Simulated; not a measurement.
Reaction (redistribution): `BC[SiH](C)Cl` + `[CH3][SnH]([SiH3])[Cl]` → `[BH2][SnH]([CH3])[SiH3]` + `C[SiH](Cl)CCl`

Program: an electronic-structure code. Geometries: PBE0-D4/def2-TZVP. ΔE: electronic, gas phase. CCSD(T)/CBS is the MP2 limit (def2-TZVPP, def2-QZVPP) plus CCSD(T) − MP2 in def2-TZVPP, frozen cores. Functionals use def2-TZVPP. def2 core potentials past Kr. For Sn outer-core shells are correlated without core-valence functions, which leaves a few kJ/mol of doubt a bond. Each species was taken in one conformer, which may not be the lowest.

CCSD(T)/CBS gives +204.9 kJ/mol.

Task: Another level gave +211.4 kJ/mol. Which?
A. CCSD(T)/def2-TZVPP
B. PBE0/def2-TZVPP
C. HF/def2-TZVPP
D. r2SCAN-D4/def2-TZVPP

Result: D. r2SCAN-D4 211.4, PBE0 204.5, CCSD(T)/def2-TZVPP 199.4, HF/def2-TZVPP 218.6 kJ/mol.

Largest T1 diagnostic among the species: 0.013.

From PBE to PBE0 (25 % exact exchange), in def2-TZVPP and without D4, ΔE moves by +5.6 kJ/mol. In def2-TZVPP, CCSD(T) changes the Hartree–Fock value by −19.2 kJ/mol (the triples alone add −1.8 kJ/mol) and MP2 changes it by −11.8 kJ/mol.

CCSD(T)/CBS has its own doubt, a few kJ/mol and more with outer-core shells, so smaller differences from it don't rank the levels.

Wall-clock times of runs on species here (11 to 13 atoms): PBE0-D4/def2-TZVPP single point (4 runs), 3.2 to 4.3 s each; CCSD(T)/def2-TZVPP single point (4 runs), 2.4 to 4.6 min each. They ran on 4 threads of various Arm Neoverse and Intel Xeon processors (where recorded). Some hosts were shared with other jobs. The program was a development build.
